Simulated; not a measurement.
# Molecular dynamics of CH₆ClNOSi

Input:

```yaml
crystal:
  periodic: [false, false, false]
  atoms:
    - { symbol: "N", position_ang: [-1.540644, -0.075553, -0.758989] }
    - { symbol: Si, position_ang: [0.184034, -0.034992, -1.022751] }
    - { symbol: C, position_ang: [1.134971, 0.56488, 0.519951] }
    - { symbol: O, position_ang: [0.792605, -1.025379, 1.654099] }
    - { symbol: Cl, position_ang: [0.317124, 1.926378, 1.294607] }
    - { symbol: H, position_ang: [-2.05282, 0.803086, -0.768954] }
    - { symbol: H, position_ang: [-2.067399, -0.786543, -1.260448] }
    - { symbol: H, position_ang: [0.632986, -1.417718, -1.346901] }
    - { symbol: H, position_ang: [0.646463, 0.91979, -2.089456] }
    - { symbol: H, position_ang: [1.649327, -0.343529, 1.385741] }
    - { symbol: H, position_ang: [0.368652, -0.587316, 2.413803] }
basis:
  gaussian: { orbitals: cc-pVDZ }
hamiltonian:
  xc: b3lyp
  dispersion: d4
md:
  timestep: 0.5
  n_steps: 200
  ensemble: nve
  temperature: 100.0
  initial_velocities: maxwell_boltzmann
  seed: 4597
```

Launched with:

```bash
$ dft run input.yaml --threads 2 --pin off --max-ram 3072MiB --backend cpu --events-out ev --progress --plain --runs-dir out
```

It starts at the highest image of a converged band. Of that band: Neighbouring images differ by up to 2.3 eV, so the band resolves the path poorly. A vibrational analysis at the climbing image gives one clearly imaginary mode, 1031i cm⁻¹: a first-order saddle point.

Output, in part (step lines, the closing report, with atoms numbered from 0):

```
md step     0: t =     0.00 fs  T =   100.0 K  F+E_penalty+E_count = -25070.63138019 eV  E_kin = 0.116334 eV  conserved = -25070.51504619 eV  (29 SCF iters)
md step     1: t =     0.50 fs  T =    98.1 K  F+E_penalty+E_count = -25070.62911969 eV  E_kin = 0.114115 eV  conserved = -25070.51500503 eV  (27 SCF iters)
md step     2: t =     1.00 fs  T =    93.2 K  F+E_penalty+E_count = -25070.62324319 eV  E_kin = 0.108367 eV  conserved = -25070.51487625 eV  (27 SCF iters)
md step     3: t =     1.50 fs  T =    86.9 K  F+E_penalty+E_count = -25070.61577870 eV  E_kin = 0.101064 eV  conserved = -25070.51471510 eV  (27 SCF iters)
md step     4: t =     2.00 fs  T =    81.3 K  F+E_penalty+E_count = -25070.60923221 eV  E_kin = 0.094633 eV  conserved = -25070.51459913 eV  (27 SCF iters)
md step     5: t =     2.50 fs  T =    78.1 K  F+E_penalty+E_count = -25070.60539971 eV  E_kin = 0.090815 eV  conserved = -25070.51458463 eV  (26 SCF iters)
md step     6: t =     3.00 fs  T =    77.2 K  F+E_penalty+E_count = -25070.60451449 eV  E_kin = 0.089844 eV  conserved = -25070.51467051 eV  (27 SCF iters)
md step     7: t =     3.50 fs  T =    77.8 K  F+E_penalty+E_count = -25070.60526293 eV  E_kin = 0.090463 eV  conserved = -25070.51479981 eV  (27 SCF iters)
[... lines left out ...]
Total energy: -25072.18557987 eV, -921.3858255226 hartree
Atom 0 at    -1.508156    -0.106280    -0.795153 Å, force    -1.512456    -0.103539    -0.212210 eV/Å
Atom 1 at     0.184769    -0.117240    -1.034964 Å, force     0.534943     1.602504    -0.101155 eV/Å
Atom 2 at     0.905427     0.338397     0.735048 Å, force     5.865052    -3.084747    -0.144156 eV/Å
Atom 3 at     0.793109    -0.815882     1.530778 Å, force    -3.783669    -0.893825    -0.388961 eV/Å
Atom 4 at     0.335448     1.970184     1.331199 Å, force     0.144626    -0.489737     0.190823 eV/Å
Atom 5 at    -1.837644     0.717805    -0.282552 Å, force     0.025338    -0.219499    -0.061208 eV/Å
Atom 6 at    -2.135465    -0.252540    -1.601969 Å, force     0.422361     0.009768     0.459124 eV/Å
Atom 7 at     0.609112    -1.309676    -1.827433 Å, force     0.117657    -0.326633     0.571043 eV/Å
Atom 8 at     0.648849     1.041348    -1.899109 Å, force     0.174586    -0.107303     0.159433 eV/Å
Atom 9 at     2.210522     0.198891     0.668010 Å, force    -3.001847     2.127960    -0.562820 eV/Å
Atom 10 at     1.292660    -1.256517     2.227084 Å, force     1.013409     1.485051     0.090087 eV/Å
Dipole moment:     0.082354    -0.265083    -0.023471 e Å
```

The steps, from the saved trajectory:

| time (fs) | T (K) | potential energy less start (eV) | conserved less start (meV/atom) |
| --- | --- | --- | --- |
| 0 | 100 | 0.000 | 0.00 |
| 3 | 77 | 0.027 | 0.03 |
| 6 | 65 | 0.041 | 0.04 |
| 9 | 96 | 0.005 | 0.03 |
| 12 | 215 | -0.133 | 0.09 |
| 15 | 614 | -0.597 | 0.08 |
| 18 | 1298 | -1.396 | -0.20 |
| 21 | 1518 | -1.651 | -0.15 |
| 24 | 1482 | -1.608 | -0.09 |
| 27 | 1530 | -1.666 | -0.21 |
| 30 | 1262 | -1.351 | 0.02 |
| 33 | 1518 | -1.655 | -0.45 |
| 36 | 1669 | -1.828 | -0.20 |
| 39 | 1765 | -1.940 | -0.28 |
| 42 | 1526 | -1.658 | 0.04 |
| 45 | 1416 | -1.546 | -1.33 |
| 48 | 1617 | -1.782 | -1.52 |
| 51 | 1020 | -1.069 | 0.09 |
| 54 | 1095 | -1.157 | 0.04 |
| 57 | 1870 | -2.068 | -0.78 |
| 60 | 1194 | -1.268 | 0.34 |
| 63 | 1210 | -1.293 | -0.12 |
| 66 | 901 | -0.930 | 0.08 |
| 69 | 1532 | -1.670 | -0.41 |
| 72 | 1645 | -1.798 | -0.07 |
| 75 | 1564 | -1.705 | -0.18 |
| 78 | 1443 | -1.563 | -0.07 |
| 81 | 1445 | -1.568 | -0.25 |
| 84 | 1326 | -1.430 | -0.36 |
| 87 | 1040 | -1.093 | 0.01 |
| 90 | 1248 | -1.336 | -0.10 |
| 93 | 1425 | -1.546 | -0.41 |
| 96 | 1448 | -1.573 | -0.44 |
| 99 | 1411 | -1.525 | 0.02 |

All steps were run. The conserved energy stayed within 1.6 meV per atom of its start (net change 0.042 meV per atom), so the integration is sound. The kinetic energy rose, since the run started high on the potential surface and went downhill. A run of 0.1 ps of so small a system gives no equilibrium averages. The orbitals stay closed-shell, which can raise the energy where a bond breaks towards radicals; this wasn't checked here.

Between its relaxed ends the band would form O4–H10 and break C3–H10. These pairs go: O4–H10 1.13 → 1.95 Å, C3–H10 1.36 → 1.31 Å. In the last frame they stand as before the step (other bonds may differ from the relaxed reactants and products). These pairs come and go: their bonding changes 8 times, last at 66 of 100 fs, so the outcome isn't settled. Also joined: C3–O4 1.98 → 1.41 Å. It ends as one piece, CH6ClNOSi. Pairs count as bonded within 1.25 times the sum of covalent radii (0.12 Å more for H–H).

Last frame:

```xyz
11
Properties=species:S:1:pos:R:3
N -1.508 -0.106 -0.795
Si 0.185 -0.117 -1.035
C 0.905 0.338 0.735
O 0.793 -0.816 1.531
Cl 0.335 1.970 1.331
H -1.838 0.718 -0.283
H -2.135 -0.253 -1.602
H 0.609 -1.310 -1.827
H 0.649 1.041 -1.899
H 2.211 0.199 0.668
H 1.293 -1.256 2.227
```

Run time: 5.9 min on 2 threads of Intel(R) Xeon(R) 6975P-C (Granite Rapids), on a shared host, peak memory 0.27 GiB.
